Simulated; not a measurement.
Species: Bh1.8+. Configuration: [Hg] 5f14 6p(1/2: 2, 3/2: 3.2) 6d4 7s2 (fractional occupations, a model configuration).

Method: Dirac Kohn-Sham, PBE, spin-unpolarised, spherical densities, point nucleus; open shells fill j = l - 1/2 first; computed with a radial shooting solver on a logarithmic mesh with Libxc functionals.

Energy parts (hartree):
part                        energy
total                  -41883.6289
kinetic                 57885.4585
electron-nucleus      -114203.7312
Hartree                 15076.3699
exchange-correlation     -641.7261

Orbitals (lengths in bohr, moments of r in powers of bohr):
orbital  occ.  eigenvalue (hartree)   <1/r>  small-component weight
1s1/2       2             -6254.222   169.7                1.85e-01
2s1/2       2             -1243.527   44.62                4.51e-02
2p1/2       2             -1203.056   44.30                4.52e-02
2p3/2       4             -893.6058   27.21                3.52e-02
3s1/2       2             -328.9514   15.74                1.58e-02
3p1/2       2             -310.9218   15.57                1.57e-02
3p3/2       4             -236.8490   11.02                1.27e-02
3d3/2       4             -210.7978   10.92                1.26e-02
3d5/2       6             -197.4893   10.19                1.20e-02
4s1/2       2             -91.76326   6.704                6.04e-03
4p1/2       2             -83.37133   6.564                5.93e-03
4p3/2       4             -62.66338   5.014                4.79e-03
4d3/2       4             -50.17530   4.845                4.56e-03
4d5/2       6             -46.69061   4.584                4.32e-03
4f5/2       6             -30.25650   4.362                3.97e-03
4f7/2       8             -29.25210   4.264                3.86e-03
5s1/2       2             -23.02890   3.070                2.21e-03
5p1/2       2             -19.44821   2.946                2.09e-03
5p3/2       4             -13.75854   2.345                1.64e-03
5d3/2       4              -8.70764   2.134                1.40e-03
5d5/2       6              -7.88744   2.026                1.31e-03
6s1/2       2              -4.28577   1.318                5.97e-04
6p1/2       2              -3.11013   1.195                5.03e-04
5f5/2       6              -2.10002   1.599                8.59e-04
6p3/2     3.2              -2.07013  0.9397                3.41e-04
5f7/2       8              -1.94935   1.555                8.21e-04
6d3/2       4              -0.81912  0.6809                1.79e-04
7s1/2       2              -0.80915  0.4995                1.01e-04
6d5/2       0              -0.74280  0.6372                1.57e-04

The highest occupied level is 7s1/2 at -22.018 eV. Summed over all electrons, <r^2> = 65.07 bohr^2, which gives a Langevin (diamagnetic) susceptibility term of -51.5 x 10^-6 cm^3/mol.

The run behind this took 0.22 s (wall time) on one thread (processor not recorded).
